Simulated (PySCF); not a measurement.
A mixed set of molecules. Method used: TDDFT CAM-B3LYP/def2-SVPD, vertical, gas phase, core orbitals frozen in the response (PySCF 2.14.0, density-fitted response routines). Geometries: GFN2-xTB; one conformer of each isolated species. Triplets are in the Tamm–Dancoff approximation. 'Strongest' means the level of largest summed f among the lowest 8 singlets; it needn't be the same kind of state in each.

Task: Rank by computed LUMO energy, lowest first.
A. `FC/C(F)=C1/C=CCO1`
B. `[SiH3][SiH2]S[SiH2]Cl`
C. `C[C@@H]1[SiH2]C[Si@H]1CCl`
D. `CC(N[SiH2]N)C`

Result: A (-0.13 eV), B (0.22 eV), C (0.67 eV), D (1.15 eV).

```csv
SMILES,LUMO (eV),T1 (eV),f (strongest),f (S1),α (au),S1 mainly
FC/C(F)=C1/C=CCO1,-0.13,2.90,0.39,0.387,79.4,H→L (98%)
[SiH3][SiH2]S[SiH2]Cl,0.22,5.17,0.08,0.011,115.0,H→L (91%)
C[C@@H]1[SiH2]C[Si@H]1CCl,0.67,5.87,0.15,0.032,111.9,H→L (89%)
CC(C)N[SiH2]N,1.15,5.84,0.05,0.011,78.6,H→L+1 (69%)
```

H and L stand for HOMO and LUMO.

- `FC/C(F)=C1/C=CCO1`: Löwdin shares by element: HOMO carbon 45% or more, oxygen 13%, fluorine 11% or more (atoms not listed hold the other 30%); LUMO carbon 72% or more (atoms not listed hold the other 28%).
- `[SiH3][SiH2]S[SiH2]Cl`: Löwdin shares by element: HOMO sulfur 65%, silicon 24%; LUMO silicon 52%, sulfur 20% (atoms not listed hold the other 27%).
- `C[C@@H]1[SiH2]C[Si@H]1CCl`: Löwdin shares by element: HOMO carbon 27% or more, silicon 23%, chlorine 18% (atoms not listed hold the other 32%); LUMO silicon 26%, chlorine 11%, carbon 9% or more (atoms not listed hold the other 54%).
- `CC(C)N[SiH2]N`: Löwdin shares by element: HOMO nitrogen 54% or more, carbon 16% or more, silicon 11% (atoms not listed hold the other 19%); LUMO silicon 36%, hydrogen 27% or more, nitrogen 12% or more (atoms not listed hold the other 25%).

Without π bonds the low states are Rydberg-like; a valence basis with one diffuse set may place them up to an eV too high.

Cost: 4 timed runs behind this (TDDFT CAM-B3LYP/def2-SVPD; inputs of 12 to 18 atoms) took 53 s to 2.1 min of wall time each, on one thread of Arm Neoverse N1 or Arm Neoverse V2. The hosts were shared with other jobs, which can slow a run.
